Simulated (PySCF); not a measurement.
**A series of derivatives of C[SiH](O)[SiH2]S**

Parent skeleton `[CH3:1][SiH:2]([OH:3])[SiH2:4][SH:5]`; one hydrogen on atom 1 is replaced by X. Hydrogens on one atom are averaged.

One averaged value for each set of equivalent atoms, no solvent, non-relativistic Hamiltonian, single conformer. Geometry from GFN2-xTB; shielding tensors at PBE0/pcSseg-1 (GIAO); PySCF 2.14.

Referencing at the same level of theory: TMS for 13C (σref 186.93) and 29Si (σref 349.16) and 1H (σref 31.72); 17O (σref 336.08) against H2O; CS2 for 33S (σref 503.73).

(1) Order these by the shift of O3, most shielded first.
A. X = CH2OH
B. X = vinyl
C. X = 2-furyl
D. X = cBu
E. X = OiPr
F. X = OSiH3

(2) Order these by the shift of H(Si2), most shielded first.
A. X = OSiH3
B. X = vinyl
C. X = cBu

Answers

(1) F (0.3 ppm), E (3.2 ppm), A (5.0 ppm), B (7.3 ppm), D (13.3 ppm), C (25.3 ppm).

(2) B (5.26 ppm), A (5.39 ppm), C (5.64 ppm).

Experimental scales use liquid or dissolved standards, which lie at an offset from isolated H2O (liquid H2O: subtract about 36 ppm).

Cost: 6 timed runs behind this (PBE0/pcSseg-1 NMR shielding; inputs of 17 to 23 atoms) needed 50 s to 1.9 min of wall time each (median 84 s), on one thread of Arm Neoverse N1 or Arm Neoverse V1. The hosts were shared, so the times are rough.
